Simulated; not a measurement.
Species: the francium ion Fr82+. Configuration: [He] 2s2 2p1.

All-electron calculation, scalar-relativistic Kohn-Sham, LB94 model potential, spin-polarised, spherical densities, finite nucleus; open shells are filled with parallel spins first (spin-orbit coupling, left out, can overturn this in heavy ions); Fermi nuclear charge, rms radius 5.6951 fm. Program: a radial shooting solver on a logarithmic mesh with Libxc functionals.

Energy parts (hartree):
| part | energy |
|---|---|
| kinetic | 14466.8707 |
| electron-nucleus | -26194.4258 |
| Hartree | 330.9189 |
(The LB94 potential has no energy functional, so no total or exchange-correlation energy is given.)

Orbitals (lengths in bohr, moments of r in powers of bohr; r(90%) holds 90 % of the orbital's charge):
orbital  occ.  eigenvalue (hartree)  <1/r>      <r^2>  r(90%)      <r>
1s down     1             -4128.640  111.7  0.0003027  0.0271  0.01474
1s up       1             -4128.254  111.7  0.0003028  0.0271  0.01474
2s up       1             -1027.419  27.22   0.004288  0.0934  0.06017
2s down     1             -1025.573  27.21   0.004293  0.0934  0.06020
2p up       1             -927.8897  23.40   0.003633  0.0887  0.05464
2p down     0             -926.1878  23.41   0.003635  0.0888  0.05465

The highest occupied level is 2p up at -25249 eV. Spin moment in Bohr magnetons: 1. Summed over all electrons, <r^2> = 0.01282 bohr^2, which gives a Langevin (diamagnetic) susceptibility term of -0.0102 x 10^-6 cm^3/mol. For comparison, the ionisation energy in NIST's Atomic Spectra Database is 27590 eV (theoretical). In exact Kohn-Sham theory the highest level is minus the ionisation energy, but local and semilocal functionals leave it too shallow, through self-interaction and a potential that decays too fast; potentials with the right tail come closer. The spin density at the nucleus is 123.3 e/bohr^3 (1s -112.1, 2s 235.4). The density falls to 0.001 e/bohr^3 at r = 0.25 bohr.

The calculation behind this took 0.13 s on one thread (processor not recorded).
